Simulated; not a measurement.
C4GeN4, SMILES `N#[C][Ge]([C]#N)([C]#N)[C]#N`. The species carries charge 0 and has multiplicity 1. The structure was optimised at the PBE0-D4/def2-TZVP level.

```xyz
9

N    -1.960    2.329   -0.107
C    -1.220    1.450   -0.067
Ge    0.000    0.000    0.000
C    -0.353   -1.189   -1.434
N    -0.566   -1.911   -2.303
C     1.772    0.658   -0.146
N     2.847    1.057   -0.235
C    -0.199   -0.918    1.646
N    -0.320   -1.475    2.645
```

(1) What is the dipole moment at PBE/def2-TZVPP? (An estimate is asked.)

(2) Give the Mulliken charges with PBE, ωB97M-V, r2SCAN in def2-TZVPP. (An estimate is asked.)

Answers

(1) The program gave: 0.00 D, zero by symmetry or nearly so.

(2) Computed: 
| atom | PBE | ωB97M-V | r2SCAN |
| --- | --- | --- | --- |
| N1 | 0.10 | 0.04 | -0.01 |
| C2 | -0.16 | -0.10 | -0.09 |
| Ge3 | 0.26 | 0.25 | 0.39 |
| C4 | -0.16 | -0.10 | -0.09 |
| N5 | 0.10 | 0.04 | -0.01 |
| C6 | -0.16 | -0.10 | -0.09 |
| N7 | 0.10 | 0.04 | -0.01 |
| C8 | -0.16 | -0.10 | -0.09 |
| N9 | 0.10 | 0.04 | -0.01 |

Wall-clock times of runs on this molecule (9 atoms): PBE0-D4/def2-TZVPP single point, 3.6 s; PBE0-D4/def2-TZVP vibrational analysis, 93 s. They ran on one NVIDIA H100 GPU, with 2 threads of AMD EPYC 7R13. The hosts and some GPUs were shared with other jobs. The program was a development build.
